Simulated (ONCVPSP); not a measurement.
# Before and after: ONCV potential for Cm

```
Element                 : curium (Cm)
Generator               : ONCVPSP 4.0.1
Type                    : optimised norm-conserving Vanderbilt (ONCV)
Functional              : PBE
Relativity              : scalar-relativistic
Frozen core             : [Xe] 4f14 5d10
Valence charge          : 18
Reference configuration : 5f7 6s2 6p6 6d1 7s2
Partial waves           : 6s+7s: rc 2.25 bohr, ncon 4, nbas 8, qcut 4.1 1/bohr, 2 projectors; 6p: rc 1.80 bohr, ncon 4, nbas 7, qcut 4.8 1/bohr, 3 projectors, debl 1.8 Ha; 6d: rc 3.95 bohr, ncon 5, nbas 10, qcut 3.6 1/bohr, 2 projectors, debl 1.6 Ha; 5f: rc 1.00 bohr, ncon 3, nbas 6, qcut 10.4 1/bohr, 2 projectors, debl 3.5 Ha
Local potential         : polynomial inside 0.85 bohr (lpopt 5, dvloc0 4 Ha)
Core correction         : none
```

Change: f: rc 0.88.

Cutoffs: the cutoffs (Ha) at which the residual kinetic energy of the hardest occupied pseudo-wave falls to 1 and 0.1 mHa per electron; they do not see the model core or the augmentation charge, which bear on the density cutoff. Errors are all-electron minus pseudo energies relative to the spin-unpolarised reference configuration.

Question: How do hardness, ghosts and transferability respond?

Answer: The potential gets harder (140 Ha and 222 Ha → 192 Ha and 310 Ha); both files keep a bound ghost (d, p, s); the errors of the 3 common tests hardly move. A smaller radius makes the pseudo-wave follow the all-electron one further in, where it bends more sharply, so more plane waves are needed.

| quantity | base | changed |
| --- | --- | --- |
| cutoff, loose | 140 Ha | 192 Ha |
| cutoff, tight | 222 Ha | 310 Ha |
| loose cutoff by channel | s 7.2 Ha, p 33 Ha, d 4.7 Ha, f 140 Ha | s 7.2 Ha, p 33 Ha, d 4.7 Ha, f 192 Ha |
| bound ghosts | s, p, d | s, p, d |
| GHOST(+) flags under 300 eV | s at 73.8 eV | s at 73.8 eV |
| tests with a reliable result | 3 of 4 | 3 of 4 |
| error for 5f7 6s2 6p6 6d1 7s1, meV [ΔE 7.14 eV] | -5.3 | -5.3 |
| error for 5f7 6s2 6p6 6d1 7s0, meV [ΔE 19.97 eV] | -19 | -19 |
| error for 5f7 6s2 6p6 6d1 7s0 7p2, meV [ΔE 7.34 eV] | -7.4 | -7.4 |
| s: phases at 2.29 bohr within 0.05 rad from the reference energy up to (Ha; the scan ends near 5) | 2.1 | 2.1 |
| p: phases at 1.82 bohr within 0.05 rad from the reference energy up to (Ha; the scan ends near 5) | to the end of the scan | to the end of the scan |
| d: phases at 4.02 bohr within 0.05 rad from the reference energy up to (Ha; the scan ends near 5) | 2.3 | 2.3 |

 A true bound ghost makes a file unfit for plane-wave use even where its test errors are small: the radial tests pick states by their node count and pass the ghost by.

Cost: of two timed runs behind this, the shorter took 8.9 s of wall time and the longer 9 s, on one thread (processor not recorded).
